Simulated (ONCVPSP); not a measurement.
# Pseudopotential generation for Xe (Z = 54): ONCV, LDA (Perdew-Wang 92), scalar-relativistic.

The input file (ONCVPSP 4.0.1):

```
# ATOM AND REFERENCE CONFIGURATION
# atsym  z   nc   nv     iexc    psfile
  Xe 54.00    9    2  -001012      upf
#
#   n    l    f
    1    0    2.00
    2    0    2.00
    2    1    6.00
    3    0    2.00
    3    1    6.00
    3    2   10.00
    4    0    2.00
    4    1    6.00
    4    2   10.00
    5    0    2.00
    5    1    5.50
#
# PSEUDOPOTENTIAL AND OPTIMIZATION
# lmax
    2
#
#   l,   rc,      ep,       ncon, nbas, qcut
    0    1.55    0.00    4    7    5.00
    1    2.05    0.00    4    7    4.10
    2    2.15    0.09    4    8    4.80
#
# LOCAL POTENTIAL
# lloc, lpopt,  rc(5),   dvloc0
    4    5    1.40    6.00
#
# VANDERBILT-KLEINMAN-BYLANDER PROJECTORs
# l, nproj, debl
    0    2    3.40
    1    1    3.80
    2    2    3.30
#
# MODEL CORE CHARGE
# icmod, fcfact, rcfact
    3    2.75    1.70
#
# LOG DERIVATIVE ANALYSIS
# epsh1, epsh2, depsh
   -2.00    5.00    0.02
#
# OUTPUT GRID
# rlmax, drl
    6.00    0.01
#
# TEST CONFIGURATIONS
# ncnf
    4
# nvcnf
#   n    l    f
    2
    5    0    2.00
    5    1    6.00
#
    2
    5    0    2.00
    5    1    5.00
#
    2
    5    0    2.00
    5    1    4.00
#
    2
    5    0    2.00
    5    1    2.00
#
```

Command:

```bash
oncvpsp.x < Xe.dat > Xe.out
```

Output (shortened: citation, most of the input echo, consistency checks and plot data are left out):

```
ONCVPSP  (Optimized Norm-Conservinng Vanderbilt PSeudopotential)
scalar-relativistic version 4.0.1

#   n    l    f        energy (Ha)
    1    0    2.00    -1.2619992E+03
    2    0    2.00    -1.9659556E+02
    2    1    6.00    -1.7651769E+02
    3    0    2.00    -4.0337467E+01
    3    1    6.00    -3.3852433E+01
    3    2   10.00    -2.4208669E+01
    4    0    2.00    -7.4180212E+00
    4    1    6.00    -5.3612422E+00
    4    2   10.00    -2.3630775E+00
    5    0    2.00    -9.0142534E-01
    5    1    5.50    -4.6520745E-01

Reference configufation results
  iterations    21
  all-electron total energy (Ha)   -7.44116913D+03

Begin loop to  construct optimized pseudo wave functions
and semi-local pseudopoentials for all angular momenta

   Wellstate for l =  0  n =  7
     eigenvalue =   2.4986
     asymptotic potential =   2.9986
     half-point radius =  3.2415

Calculating optimized projector #   1

 for l=   0

    Fraction of norm inside rc  0.336270
    Optimizing pswf for qcut=   4.99 a_B^-1,  ecut=  12.45 Ha
    Residual kinetic energy error=  5.95D-04 Ha
 ERROR pspot:  first pseudo wave function has node,          program will stop
 ERROR pspot: try changing psp parameters for this l
```

The run stopped because the optimised pseudo-wave of the first projector has a node, so the radial equation cannot be inverted for a potential.

The run took about 0.26 s on one core of a shared server CPU.
